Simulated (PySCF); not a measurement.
C6H10OSSi.
Atom-mapped SMILES: `[O:1]=[C:2]1[CH:3]=[CH:4][CH2:5][C@@H:6]([S:7][SiH3:8])[CH2:9]1`

Definitions: NICS(0) = −σiso at the ring centroid; NICS(1) = −σiso and NICS(1)zz = −σzz at ±1 Å along the ring normal z. Level: GIAO PBE0/pcSseg-1 (PySCF, non-relativistic, gas phase) on the GFN2-xTB geometry, one conformer.

Ring bond lengths (Å), with Mayer bond orders in brackets: C2–C3 1.468 (1.03), C3–C4 1.332 (1.81), C4–C5 1.491 (1.06), C5–C6 1.523 (0.98), C6–C9 1.519 (0.94), C9–C2 1.518 (1.00).

Q: Give the NICS values of each ring in ppm.

A: 
| ring | type | NICS(0) | NICS(1), two faces | NICS(1)zz, two faces | rms pucker (Å) | centre to ring atoms, mean (Å) |
| --- | --- | --- | --- | --- | --- | --- |
| C2–C3–C4–C5–C6–C9 | 6-membered carbocycle; formal bonds 1 double, 5 single | 1.6 | -2.9 / -0.8 | 0.7 / 3.6 | 0.20 | 1.44 |

Q: What do they say, and how far can they be read as aromaticity?

A: 
- C2–C3–C4–C5–C6–C9: mean NICS(1)zz 2.2 ppm, near zero. C5, C6, C9 have four or more neighbours, and the NICS criterion for π rings isn't applied.

Q: At the second NICS(1) probe listed for ring C2–C3–C4–C5–C6–C9, 1 Å off the ring, what do the in-plane components average?

A: The isotropic value is a third of the trace: (3 × -0.8 − (3.6))/2 = -3.0 ppm.

Q: List the ring angles and the Hirshfeld charges of the ring atoms.

A: 
- C2–C3–C4–C5–C6–C9: C2 114.7° (+0.151 e), C3 122.6° (-0.065 e), C4 123.4° (-0.005 e), C5 111.0° (-0.072 e), C6 109.9° (-0.019 e), C9 110.9° (-0.089 e); sum 692.5° against 720° for a flat convex ring.

Q: What are the shieldings of the ring atoms and their hydrogens in the same run (means over atoms taken as equivalent)?

A: 
| atoms | environment | σ isotropic (ppm) | principal values of the symmetric part, first atom (ppm) |
| --- | --- | --- | --- |
| C2 | ketone carbonyl carbon | -13.3 | -98.8, -42.7, 101.7 |
| C3 | alkene CH carbon | 50.1 | -50.6, 58.5, 142.4 |
| C4 | alkene CH carbon | 30.2 | -94.8, 29.2, 156.4 |
| C5 | allylic carbon | 147.5 | 131.2, 147.2, 164.1 |
| C6 | sp3 carbon bound to sulfur | 140.4 | 119.8, 137.9, 163.5 |
| C9 | sp3 carbon next to a carbonyl | 134.9 | 115.3, 128.8, 160.8 |
| H on C3 | vinylic hydrogen | 25.52 | 24.1, 24.3, 28.2 |
| H on C4 | vinylic hydrogen | 24.46 | 22.3, 23.2, 27.9 |
| H on C5 | methylene hydrogen | 29.08 | 24.1, 28.4, 34.7 |
| H on C5 | methylene hydrogen | 29.20 | 25.0, 29.2, 33.4 |
| H on C6 | methine hydrogen | 28.91 | 24.9, 29.5, 32.4 |
| H on C9 | methylene hydrogen | 29.27 | 27.1, 28.0, 32.7 |
| H on C9 | methylene hydrogen | 28.94 | 23.8, 30.0, 33.0 |

Cost: the PBE0/pcSseg-1 NMR shielding run behind this (19 atoms in its input) took 60 s on one thread of Arm Neoverse V1, with a peak memory of 1 GiB. The host was shared with other jobs, which can slow a run.
